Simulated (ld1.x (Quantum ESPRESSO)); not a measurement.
# dysprosium (Dy): TM pseudisation with PBE, scalar-relativistic reference atom.

```json
{
  "Element": "Dy",
  "Generator": "ld1.x (Quantum ESPRESSO) 7.5",
  "Type": "norm-conserving Troullier–Martins (Kleinman–Bylander form)",
  "Functional": "PBE",
  "Relativity": "scalar-relativistic",
  "Frozen core": "[Kr]",
  "Valence charge": "30",
  "Reference configuration": "4d10 4f10 5s2 5p6 5d0 6s0.5 6p0 (charge +1.5)",
  "Partial waves": "5p (bound): rc 2.50 bohr; 4d (bound): rc 0.65 bohr; 4f (bound): rc 0.60 bohr; 5s (bound): rc 1.35 bohr",
  "Local potential": "the s channel",
  "Core correction": "Bessel-smoothed model core inside 0.45 bohr"
}
```

Occupied shells without a wave of their own: 6s. They enter only through the test configuration that unscreens the potential, and ld1.x also counts them in the model core charge.

All-electron outer shells of the reference configuration (PBE, scalar-relativistic, ld1.x):

```
shell  level (eV)  outermost node (bohr)  outermost maximum (bohr)
   4s     -403.45                   0.28                      0.50
   4p     -301.64                   0.28                      0.51
   4d     -163.07                   0.26                      0.53
   5s      -59.10                   0.63                      1.16
   5p      -35.49                   0.67                      1.33
   4f      -13.18                      –                      0.54
   6s      -11.65                   1.56                      3.15
   5d      -10.11                   0.76                      1.96
   6p       -7.82                   1.88                      4.00
```

Task: Does this generation succeed?

Result: No. ld1.x (Quantum ESPRESSO) 7.5 stopped with "run_pseudo: Errors in PS-KS equation": the pseudo-atom solver did not find the valence states with the expected number of nodes, which is the usual sign of a ghost state. Before that it printed "Warning: n=3, l=2 expected 0 nodes, found 1".

The calculation behind this lasted 0.48 s of wall time on one thread (processor not recorded).
